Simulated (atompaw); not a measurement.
Pu: PAW (atompaw) pseudisation with PBE, scalar-relativistic reference atom.

plutonium (Pu), PAW, made with atompaw 4.2.0.5 (PBE, scalar-relativistic). Core [Xe] 4f14, reference 5d10 5f6 6s2 6p6 6d0 7s2 7p0. Waves: 6s (bound): rc 2.50 bohr; 7s (bound): rc 2.05 bohr; 6p (bound): rc 2.85 bohr; 7p (bound, empty): rc 2.85 bohr; 5d (bound): rc 1.30 bohr; 6d (bound, empty): rc 1.30 bohr; 5f (bound): rc 1.85 bohr; 5f channel at 4.55 Ry: rc 2.85 bohr. Local part: bessel scheme, radius 2.75 bohr. Core correction: smooth core density matched at 1.70 bohr. Augmentation charge: sinc compensation charge, radius 2.70 bohr; PAW radius 2.85 bohr; waves and projectors: custom polynom2 7 10 vanderbiltortho.

(1) Estimate the cutoffs (Ry, on a coarse ladder) from which the occupation-weighted sum of valence levels, in a spherical-Bessel basis at the reference potential, stays within 10 and 1 mRy of its value at 400 Ry.

(2) Does the potential have ghost states?

(3) Is the overlap operator S = 1 + Σ q|β⟩⟨β| positive definite (Bessel basis up to 400 Ry)?

(4) Which valence shell sets the plane-wave cutoff?

Results:

(1) over 300 Ry and over 300 Ry.

(2) No extra level below or beside the all-electron valence levels (s, p, d, f tested).

(3) Yes: its lowest eigenvalue is 0.36 (s channel).

(4) 5d: its level needs over 300 Ry to come within 1 mRy, against 140 Ry for 5f.

Timing: the atompaw run behind this took 12 s of wall time on one thread (processor not recorded).
